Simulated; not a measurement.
A set of 12 reactions (substitution), with CCSD(T)/CBS values in kJ/mol:

```
                                                                               reaction     ΔE
`C[SiH](F)C=N` + `[OH][Ge]([OH])([Cl])[Cl]` → `C[O][Ge]([OH])([Cl])[Cl]` + `N=C[SiH2]F`  106.1
                                          `C#CCOC(=O)C=C` + NH₃ → `C=CC(N)=O` + `C#CCO`    8.5
                                            `COBCS` + `OB[SiH3]` → `[SiH3]BOCS` + `BOC`   89.0
                   `CC(C)CCS` + `[NH2][Sc]([OH])[OH]` → `C[O][Sc]([NH2])[OH]` + `CCCCS`   56.6
                               `[OH][GaH][CH2][SiH3]` + H₂S → `[SiH3]CS` + `[OH][GaH2]`   67.6
                   `N[CH2][SnH2][NH2]` + `[NH2][AlH2]` → `NC[NH][AlH2]` + `[NH2][SnH3]`   36.4
                                      `CC1(C)C=N1` + `OB(S)Cl` → `CSB(O)Cl` + `CC1C=N1`   21.1
                     `C[O][In]([SH])[SH]` + `C1CNC1` → `CN1CCC1` + `[OH][In]([SH])[SH]`  -50.8
                                         `C#CCOC(=O)C=C` + CH₃OH → `C=COC` + `C#CCOC=O`   40.3
                                      `C#CCOC(=O)C=C` + `CCO` → `C#COCC` + `C=CC(=O)OC`   52.8
            `[OH][GaH][CH2][SiH3]` + `[SiH3][SeH]` → `[SiH3]C[Se][SiH3]` + `[OH][GaH2]`   57.6
         `CCBBO` + `CC[O][Zr]([OH])([OH])[O]CC` → `CC[O][Zr]([OH])([O]CC)[O]CC` + `BBO`   67.7
```

Gas-phase electronic energies from the program, PBE0-D4/def2-TZVP geometries. CBS: MP2 limit from def2 TZ/QZ plus the TZ coupled-cluster correction, frozen cores. This one scheme is used for every species. DFT in def2-TZVPP. B3LYP here is the variant with VWN-RPA as its local correlation; programs differ in this. def2 core potentials past Kr. For Ga, Ge, In, Sc, Se, Sn, Zr outer-core shells are correlated without core-valence functions, which leaves a few kJ/mol of doubt a bond. Scalar relativity is left out up to krypton. One conformer a species, not always the lowest.

(1) Give the mean, mean absolute and largest difference (level minus CCSD(T)/CBS, kJ/mol) for: PBE-D4, r2SCAN-D4, PBE0-D4, B3LYP-D4, ωB97X-V, PBE, r2SCAN, HF/def2-TZVPP, CCSD/def2-TZVPP, CCSD(T)/def2-TZVPP, HF/def2-QZVPP, SCS-MP2/def2-QZVPP, HF/CBS(def2), MP2/CBS(def2). (Best estimate.)

The largest T1 diagnostic in the set is 0.016, for `[NH2][Sc]([OH])[OH]` (customary mark 0.02).

CCSD(T)/CBS is a level of theory with its own doubt, and the functionals carry their triple-zeta basis error, so these figures describe this set and don't rank the functionals.

## Answers

(1) Computed: 
```tsv
level	mean	mean absolute	largest
PBE-D4	-5.6	6.2	-13.3
r2SCAN-D4	-3.6	4.7	-12.5
PBE0-D4	-4.1	5.0	-10.8
B3LYP-D4	-6.5	7.1	-12.1
ωB97X-V	-5.5	5.8	-11.2
PBE	-6.3	7.3	-14.3
r2SCAN	-3.8	5.2	-12.7
HF/def2-TZVPP	-9.1	10.4	-23.5
CCSD/def2-TZVPP	-2.1	2.7	-8.0
CCSD(T)/def2-TZVPP	-1.9	2.7	-7.0
HF/def2-QZVPP	-9.4	10.7	-24.5
SCS-MP2/def2-QZVPP	-1.9	1.9	-4.2
HF/CBS(def2)	-9.4	10.8	-24.7
MP2/CBS(def2)	2.2	3.6	8.0
```

Wall-clock times of runs on species here (3 to 27 atoms): PBE-D4/def2-TZVPP single point (44 runs), 0.2 to 18 s each on 2 to 11 threads, plus one NVIDIA H100 GPU for 6 of the runs; r2SCAN-D4/def2-TZVPP single point (44 runs), 0.45 to 15 s each on 2 to 11 threads, plus one NVIDIA H100 GPU for 6 of the runs; MP2/def2-QZVPP single point (38 runs), 4.8 to 45 s each on 2 to 11 threads, plus one NVIDIA H100 GPU for 7 of the runs; PBE0-D4/def2-TZVP vibrational analysis (28 runs), 2.9 s to 4.7 min each on 2 to 4 threads, plus one NVIDIA H100 GPU for one of the runs. They ran on various AMD EPYC, Arm Neoverse and Intel Xeon processors (where recorded). Some hosts and some GPUs were shared, and the program was a development build.
